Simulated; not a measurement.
A nudged elastic band was laid between two geometries of F3GeH3Si + H2 (10 atoms, charge 0, multiplicity 1).

Method: RKS PBE-D4/def2-SVP.

* movable images: 7
* climbing image: yes
* spring: 5.0 eV/Å²
* optimiser: quadratic models (default)
* start path: through a guess of the saddle point
* force threshold: 0.05 eV/Å
* iteration limit: 60
* end points: relaxed

First end point:

```xyz
10
Properties=species:S:1:pos:R:3
Ge -1.098 -0.746 0.207
Si -0.001 1.376 0.091
F -0.067 -2.101 -0.203
F -1.723 -1.130 1.791
F -2.463 -0.888 -0.870
H 2.685 -0.675 -0.654
H 2.081 -1.147 -0.576
H 1.107 1.364 1.099
H 0.513 1.536 -1.306
H -1.033 2.412 0.421
```

Last end point:

```xyz
10
Properties=species:S:1:pos:R:3
Ge -0.521 -1.903 -0.112
Si 0.600 1.899 0.086
F -1.517 -3.240 -0.582
F -0.674 -1.760 1.607
F -1.270 -0.491 -0.801
H 1.037 0.591 0.694
H 0.930 -2.080 -0.569
H 1.536 2.972 0.565
H 0.678 1.800 -1.410
H -0.800 2.211 0.523
```

(1) Which bonds break or form, and what moves?

(2) Give the energies along the band, and the barrier.

(3) What is the geometry of the highest image?

Results:

(1) Bonds broken: Ge1–Si2, H6–H7. Bonds formed: Ge1–H7, Si2–H6. F3GeH3Si + H2 becomes F3GeH + H4Si.

(2) The run converged. The highest image is number 3 of 0 to 8, 295.3 kJ/mol above the first end and 286.7 kJ/mol above the last; the last end lies 8.6 kJ/mol above the first. Neighbouring images differ by up to 2.5 eV, so the band resolves the path poorly. A vibrational analysis at the climbing image gives one clearly imaginary mode, 1574i cm⁻¹: a first-order saddle point. The orbitals stay closed-shell, which can raise the energy where a bond breaks towards radicals; this wasn't checked here.

```json
{"image": "0", "path coordinate (Å)": "0.00", "energy (kJ/mol)": "0.0", "Ge1–Si2 (Å)": "2.39", "H6–H7 (Å)": "0.77", "Ge1–H7 (Å)": "3.30"}
{"image": "1", "path coordinate (Å)": "1.00", "energy (kJ/mol)": "15.9", "Ge1–Si2 (Å)": "2.39", "H6–H7 (Å)": "0.77", "Ge1–H7 (Å)": "2.79"}
{"image": "2", "path coordinate (Å)": "2.00", "energy (kJ/mol)": "86.4", "Ge1–Si2 (Å)": "2.42", "H6–H7 (Å)": "0.78", "Ge1–H7 (Å)": "2.37"}
{"image": "3", "path coordinate (Å)": "3.01", "energy (kJ/mol)": "295.3", "Ge1–Si2 (Å)": "2.63", "H6–H7 (Å)": "1.15", "Ge1–H7 (Å)": "1.80"}
{"image": "4", "path coordinate (Å)": "3.90", "energy (kJ/mol)": "57.1", "Ge1–Si2 (Å)": "3.10", "H6–H7 (Å)": "1.85", "Ge1–H7 (Å)": "1.54"}
{"image": "5", "path coordinate (Å)": "4.79", "energy (kJ/mol)": "12.7", "Ge1–Si2 (Å)": "3.63", "H6–H7 (Å)": "2.37", "Ge1–H7 (Å)": "1.53"}
{"image": "6", "path coordinate (Å)": "5.67", "energy (kJ/mol)": "8.9", "Ge1–Si2 (Å)": "3.86", "H6–H7 (Å)": "2.81", "Ge1–H7 (Å)": "1.53"}
{"image": "7", "path coordinate (Å)": "6.56", "energy (kJ/mol)": "8.8", "Ge1–Si2 (Å)": "3.99", "H6–H7 (Å)": "2.89", "Ge1–H7 (Å)": "1.53"}
{"image": "8", "path coordinate (Å)": "7.45", "energy (kJ/mol)": "8.6", "Ge1–Si2 (Å)": "3.97", "H6–H7 (Å)": "2.96", "Ge1–H7 (Å)": "1.53"}
```

(3) 
```xyz
10
Properties=species:S:1:pos:R:3:forces:R:3
Ge -0.398 -1.094 -0.023 -0.03 -0.02 -0.01
Si 0.210 1.458 0.098 -0.02 -0.01 0.01
F -0.657 -2.820 -0.163 0.02 0.02 0.01
F -0.743 -0.957 1.691 0.00 0.00 0.01
F -1.431 -0.626 -1.364 0.00 0.02 -0.01
H 1.047 -0.338 -0.254 0.02 0.00 -0.02
H 1.323 -1.437 -0.426 0.01 -0.01 0.00
H 1.203 1.823 1.167 0.00 0.00 0.01
H 0.610 2.067 -1.217 0.00 0.00 -0.01
H -1.164 1.925 0.491 0.00 0.01 0.00
```

Run time: 5 min on 2 threads of Intel(R) Xeon(R) 6975P-C (Granite Rapids) (shared host), peak memory 0.18 GiB.
